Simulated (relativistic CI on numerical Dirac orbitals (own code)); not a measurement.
## Energy levels of Th XXXVI

These numbers are calculated, not measured: Dirac-Coulomb-Breit CI, KLI orbitals optimised for each configuration, model QED, unscaled Slater integrals (own radial code, finite nucleus).

Configurations in the expansion (outside the closed core [Ar] 3d10): 4s²4p⁶4d¹⁰4f⁹, 4s²4p⁶4d⁹4f¹⁰, 4s²4p⁶4d¹⁰4f⁷5s², 4s²4p⁵4d¹⁰4f¹⁰, 4s4p⁶4d¹⁰4f¹⁰, 4p⁶4d¹⁰4f¹¹, 4p⁶4d¹⁰4f¹⁰5s. Levels of other configurations are missing.

The lowest level is 4s²4p⁶4d¹⁰4f⁹ ⁶H°15/2, with 49 % of that term; Hund's rules for 4s²4p⁶4d¹⁰4f⁹ give ⁶H° with J = 15/2, in agreement.

```
No.  Configuration  Term     J  E (cm⁻¹)   %  Next component (%)  Landé g
  1  4s²4p⁶4d¹⁰4f⁹   ⁶H°  15/2       0.0  49              35 ⁴I°    1.234
  2  4s²4p⁶4d¹⁰4f⁹   ⁴F°   9/2   29918.6  41              17 ⁴G°    1.239
  3  4s²4p⁶4d¹⁰4f⁹   ⁴G°  11/2   36933.1  40              25 ⁶F°    1.253
  4  4s²4p⁶4d¹⁰4f⁹   ⁴D°   3/2   56011.4  29              26 ²P°    1.188
  5  4s²4p⁶4d¹⁰4f⁹   ⁶H°  13/2   67213.7  70              22 ⁴I°    1.222
  6  4s²4p⁶4d¹⁰4f⁹   ²D°   5/2   84392.0  24              19 ²F°    1.042
  7  4s²4p⁶4d¹⁰4f⁹   ⁶H°  15/2   86334.8  32              23 ²K°    1.102
  8  4s²4p⁶4d¹⁰4f⁹   ⁶F°  11/2   86446.1  43              22 ⁶H°    1.302
  9  4s²4p⁶4d¹⁰4f⁹   ⁶F°   7/2   86904.9  24              23 ²F°    1.210
 10  4s²4p⁶4d¹⁰4f⁹   ⁶H°   9/2   93800.4  28              28 ⁶F°    1.172
 11  4s²4p⁶4d¹⁰4f⁹   ⁴G°   7/2   94272.6  27              27 ⁴F°    1.085
 12  4s²4p⁶4d¹⁰4f⁹   ⁴K°  17/2  110005.3  47              24 ⁴L°    1.103
 13  4s²4p⁶4d¹⁰4f⁹   ⁴D°   1/2  110446.9  49              34 ⁶F°    0.037
 14  4s²4p⁶4d¹⁰4f⁹   ⁶F°   5/2  112137.0  41              33 ⁴D°    1.246
 15  4s²4p⁶4d¹⁰4f⁹   ⁴M°  21/2  113354.4  65              30 ²N°    1.100
 16  4s²4p⁶4d¹⁰4f⁹   ⁴L°  19/2  116200.3  52              22 ⁴M°    1.100
 17  4s²4p⁶4d¹⁰4f⁹   ⁴H°  13/2  130254.4  28              20 ⁴K°    1.076
 18  4s²4p⁶4d¹⁰4f⁹   ⁶H°   5/2  131898.4  25              25 ⁴P°    1.086
 19  4s²4p⁶4d¹⁰4f⁹   ²H°  11/2  135849.5  22              21 ²I°    1.059
 20  4s²4p⁶4d¹⁰4f⁹   ²H°   9/2  137321.6  25              15 ²G°    1.047
 21  4s²4p⁶4d¹⁰4f⁹   ⁴P°   3/2  142979.3  33              17 ⁶P°    1.460
 22  4s²4p⁶4d¹⁰4f⁹   ⁶P°   7/2  146551.8  31              29 ⁴D°    1.341
 23  4s²4p⁶4d¹⁰4f⁹   ²K°  15/2  147701.0  33              20 ⁴K°    1.052
 24  4s²4p⁶4d¹⁰4f⁹   ⁶H°  11/2  150303.2  44              18 ⁴G°    1.156
 25  4s²4p⁶4d¹⁰4f⁹   ²H°   9/2  152714.8  33              23 ⁴I°    0.959
 26  4s²4p⁶4d¹⁰4f⁹   ⁴F°   3/2  158951.2  47              30 ²D°    0.696
 27  4s²4p⁶4d¹⁰4f⁹   ⁴G°   7/2  159238.1  35              20 ²F°    0.993
 28  4s²4p⁶4d¹⁰4f⁹   ⁴F°   5/2  161254.9  29              26 ²F°    0.903
 29  4s²4p⁶4d¹⁰4f⁹   ⁶F°   9/2  164334.2  33              28 ⁴F°    1.258
 30  4s²4p⁶4d¹⁰4f⁹   ⁴G°  11/2  169604.6  31              25 ⁴H°    1.137
 31  4s²4p⁶4d¹⁰4f⁹   ²I°  13/2  171589.7  39              28 ²K°    1.036
 32  4s²4p⁶4d¹⁰4f⁹   ⁴I°  15/2  177376.6  29              26 ⁴M°    1.049
 33  4s²4p⁶4d¹⁰4f⁹   ²L°  17/2  180295.5  38              22 ⁴M°    1.042
 34  4s²4p⁶4d¹⁰4f⁹   ⁴F°   5/2  182872.0  24              23 ⁶F°    1.168
 35  4s²4p⁶4d¹⁰4f⁹   ²F°   7/2  183463.8  38              29 ⁶F°    1.148
 36  4s²4p⁶4d¹⁰4f⁹   ⁶F°   3/2  185211.5  44              23 ²D°    1.141
 37  4s²4p⁶4d¹⁰4f⁹   ⁴H°  13/2  186584.4  32              24 ⁴I°    1.121
 38  4s²4p⁶4d¹⁰4f⁹   ⁴K°  17/2  191281.4  39              30 ⁴M°    1.073
 39  4s²4p⁶4d¹⁰4f⁹   ⁴M°  19/2  192371.7  69              16 ⁴L°    1.070
 40  4s²4p⁶4d¹⁰4f⁹   ⁴H°  11/2  194825.7  22              21 ⁴I°    1.066
 41  4s²4p⁶4d¹⁰4f⁹   ⁴G°   9/2  197282.5  29              24 ²H°    1.038
 42  4s²4p⁶4d¹⁰4f⁹   ⁴D°   7/2  199901.8  21              18 ⁶P°    1.204
 43  4s²4p⁶4d¹⁰4f⁹   ²I°  13/2  200166.9  30              26 ⁴I°    1.038
 44  4s²4p⁶4d¹⁰4f⁹   ⁶P°   5/2  200523.6  30              26 ⁶H°    1.117
 45  4s²4p⁶4d¹⁰4f⁹   ⁴P°   1/2  201584.0  66              27 ⁶F°    1.625
```

Energies count from the lowest computed level; ° marks odd parity.

The mean weight of the leading LS term, summed over parents, in these 45 levels is 37 %, and that of the leading jj configuration (from the same eigenvectors) 78 %, so jj coupling describes them better and the LS labels are nominal.

At this charge energies of transitions that change n are usually good to better than 1 %, and those within a shell (Δn = 0) to a few per cent. Terms inside the open d or f shell come out 10 to 20 % too wide with unscaled integrals.

LS names give the leading component of a level, which can be under half, so a name can repeat, a term be missing and a line seem to break the LS rules.

The calculation behind this took 1.6 s on one thread (processor not recorded).
